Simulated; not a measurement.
Al V, 9 electrons, occupied as [He] 2s2 2p5. Calculated with a radial shooting solver on a logarithmic mesh with Libxc functionals: scalar-relativistic Kohn-Sham, revPBE, spin-polarised, spherical densities, point nucleus; open shells are filled with parallel spins first.

Local quantities along the radius. ELF = 1/(1 + alpha^2) is the electron localisation function; alpha = (tau - tau_W)/tau_unif compares the Pauli kinetic energy density with that of the uniform gas (summed over spins). tau is taken from the large components.

```
   r/bohr * ELF (the largest magnitude, 1, reaches the edge; | marks zero)
 0.006326 |                                                      *
 0.007726 |                                                      *
 0.009437 |                                                      *
  0.01153 |                                                      *
  0.01408 |                                                      *
   0.0172 |                                                      *
    0.021 |                                                      *
  0.02565 |                                                      *
  0.03133 |                                                      *
  0.03827 |                                                      *
  0.04674 |                                                      *
  0.05709 |                                                      *
  0.06973 |                                                      *
  0.08517 |                                                     *
    0.104 |                                                   *
   0.1271 |                                          *
   0.1552 |                        *
   0.1895 |           *
   0.2315 |          *
   0.2828 |                   *
   0.3454 |                                  *
   0.4218 |                                           *
   0.5152 |                                              *
   0.6293 |                                               *
   0.7686 |                                             *
   0.9388 |                                       *
    1.147 |                          *
    1.401 |         *
    1.711 | *
    2.089 *
```

On this mesh the ELF has minima near r = 0.21 bohr, which separate the shells, and maxima near 0.57 (0.87).

Time and hardware: the run behind this took 0.07 s of wall time on one thread of Arm Neoverse V2. The host was shared, so the time is rough.
